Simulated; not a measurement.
`[CH3][Ge]([OH])([OH])[Cl]`, relaxed with RKS PBE0-D4/def2-TZVP in the Gaussian-basis code of the program from a GFN2-xTB geometry. The force threshold is 0.005 eV/Å; the program also tests the step.

The species carries charge 0 and has multiplicity 1.

Start:

```xyz
10

C    -0.906   -0.817    0.897
Ge    0.146    0.186   -0.447
O    -0.440    1.816   -0.517
O     1.853    0.372   -0.072
Cl    0.042   -0.659   -2.396
H    -1.958   -0.596    0.754
H    -0.750   -1.886    0.791
H    -0.609   -0.504    1.892
H     0.209    2.483   -0.739
H     2.413   -0.396   -0.164
```

```json
{"step": "1", "energy (eV)": "-74242.6031", "largest force (eV/Å)": "1.094", "largest move (Å)": "0.000"}
{"step": "2", "energy (eV)": "-74242.6627", "largest force (eV/Å)": "0.477", "largest move (Å)": "0.082"}
{"step": "3", "energy (eV)": "-74242.6773", "largest force (eV/Å)": "0.328", "largest move (Å)": "0.071"}
{"step": "4", "energy (eV)": "-74242.6844", "largest force (eV/Å)": "0.415", "largest move (Å)": "0.070"}
{"step": "5", "energy (eV)": "-74242.6853", "largest force (eV/Å)": "0.655", "largest move (Å)": "0.167"}
{"step": "6 (rejected)", "energy (eV)": "-74242.6850", "largest force (eV/Å)": "0.883", "largest move (Å)": "0.074"}
{"step": "7", "energy (eV)": "-74242.6967", "largest force (eV/Å)": "0.032", "largest move (Å)": "0.036"}
{"step": "8", "energy (eV)": "-74242.6983", "largest force (eV/Å)": "0.019", "largest move (Å)": "0.090"}
{"step": "9", "energy (eV)": "-74242.6985", "largest force (eV/Å)": "0.006", "largest move (Å)": "0.010"}
{"step": "10", "energy (eV)": "-74242.6986", "largest force (eV/Å)": "0.006", "largest move (Å)": "0.009"}
{"step": "11 (rejected)", "energy (eV)": "-74242.6986", "largest force (eV/Å)": "0.014", "largest move (Å)": "0.004"}
{"step": "12", "energy (eV)": "-74242.6986", "largest force (eV/Å)": "0.002", "largest move (Å)": "0.002"}
```

End:

```xyz
10

C    -0.941   -0.798    0.899
Ge    0.170    0.178   -0.325
O    -0.396    1.843   -0.370
O     1.884    0.184    0.105
Cl    0.093   -0.667   -2.316
H    -1.985   -0.679    0.613
H    -0.673   -1.853    0.879
H    -0.792   -0.402    1.904
H     0.213    2.432   -0.822
H     2.426   -0.238   -0.566
```

Hardware: 2 threads of an AMD EPYC 7R13 on a shared host and a share of an NVIDIA H100 80 GB. Wall time 24 s, peak host memory 0.88 GiB.
